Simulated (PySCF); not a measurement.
**ZnH2O**

The system: ZnH2O, a small molecule; neutral, singlet. The structure, one conformer, was relaxed in the gas phase by PBE0-D3(BJ)/def2-SVP. No frequency run checks that it is a minimum.

SMILES: [OH][ZnH]

| atom | x (Å) | y (Å) | z (Å) |
| --- | --- | --- | --- |
| O1 | -0.196 | 0.633 | -0.961 |
| Zn2 | 0.113 | -0.089 | 0.627 |
| H3 | -0.266 | 0.032 | -1.708 |
| H4 | 0.377 | -0.607 | 2.032 |

Shieldings: GIAO PBE0/pcSseg-2. Shifts are against computed references at the same level: H TMS (σ 31.24 ppm). Core levels by delta-SCF with SCAN, pcX-2 on the ionised atom and pcseg-1 elsewhere, spin-free X2C; from the vacuum level, for chosen atoms.

(1) Give the shieldings and core levels atom by atom.

(2) By CAM-B3LYP/def2-SVPD (TDDFT singlets, Tamm-Dancoff triplets, ionisation by delta-SCF), where does absorption start, and what does vertical ionisation take?

Answers

(1) 
```
atoms   bonded to  σ (ppm)  δ (ppm)  core level (eV)
   O1  1 Zn + 1 H    307.3        -        1s 537.41
  Zn2   1 O + 1 H   1700.4        -                -
   H3         1 O    30.52     0.72                -
   H4        1 Zn    27.70     3.54                -
```

Values are those of this one static structure; atoms that internal rotation interchanges would show their mean in an NMR spectrum.

(2) The lowest singlet lies at 6.27 eV (f 0.035), the strongest of the first 6 at 7.54 eV (f 0.132), the lowest triplet at 5.89 eV; vertical ionisation takes 11.11 eV.

Time and hardware: 3 timed runs behind this (inputs of 4 atoms) took 2.4 to 9.1 s of wall time each, on one thread of Arm Neoverse V1. Of these: PBE0/pcSseg-2 NMR shielding, 7.7 s; TDDFT CAM-B3LYP/def2-SVPD, 9.1 s. The times give a sense of scale, and aren't a controlled comparison. The hosts were shared with other jobs.
